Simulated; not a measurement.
`CC[N]([GeH3])[SiH](C)C` + `O[SiH3]` → `C[SiH](C)O[SiH3]` + `CC[NH][GeH3]`  (ligand exchange at the Si–N bond)

Computed with an electronic-structure code on PBE0-D4/def2-TZVP structures; ΔE is electronic, products minus reactants. CCSD(T)/CBS adds triple-zeta CCSD(T) − MP2 to the extrapolated MP2 energy (def2 sets, frozen cores). DFT in def2-TZVPP. B3LYP here is the variant with VWN-RPA as its local correlation; programs differ in this. For Ge outer-core shells are correlated without core-valence functions, which leaves a few kJ/mol of doubt a bond. Scalar relativity is left out up to krypton. Each species was taken in one conformer, which may not be the lowest.

(1) Is it downhill or uphill in electronic energy at CCSD(T)/CBS, and by how much? (Estimate.)

(2) What do these levels give: PBE-D4, PBE0-D4, B3LYP-D4, ωB97X-V, ωB97M-V, r2SCAN, PBE0, CCSD(T)/def2-TZVPP, HF/def2-QZVPP, MP2/def2-QZVPP, SCS-MP2/def2-QZVPP, CCSD/CBS(def2)? (Best estimate.)

Largest T1 diagnostic among the species: 0.011.

Results:

(1) The calculation gave: Downhill: ΔE = -55.1 kJ/mol.

(2) The calculation gave: PBE-D4 -52.1, PBE0-D4 -54.5, B3LYP-D4 -59.3, ωB97X-V -58.4, ωB97M-V -56.5, r2SCAN -63.1, PBE0 -63.6, CCSD(T)/def2-TZVPP -53.7, HF/def2-QZVPP -87.5, MP2/def2-QZVPP -51.5, SCS-MP2/def2-QZVPP -58.4, CCSD/CBS(def2) -60.0 kJ/mol.

In def2-TZVPP, CCSD(T) changes the Hartree–Fock value by +32.2 kJ/mol (the triples alone add +4.9 kJ/mol) and MP2 changes it by +35.8 kJ/mol. The D4 term adds +15.6 kJ/mol with B3LYP and +9.0 kJ/mol with PBE0; it sums over pairs of atoms, weighted by their polarisabilities, and B3LYP, whose exchange is more repulsive, gets the larger term.

Wall-clock times of runs on species here (6 to 22 atoms): PBE0-D4/def2-TZVPP single point (4 runs), 1 to 24 s each on 2 to 5 threads, plus one NVIDIA H100 GPU for 2 of the runs; PBE0-D4/def2-TZVP vibrational analysis (2 runs), 22 to 75 s each on 2 threads, plus one NVIDIA H100 GPU for one of the runs. The processor was AMD EPYC 7R13 (where recorded). Some hosts and some GPUs were shared with other jobs. The program was a development build.
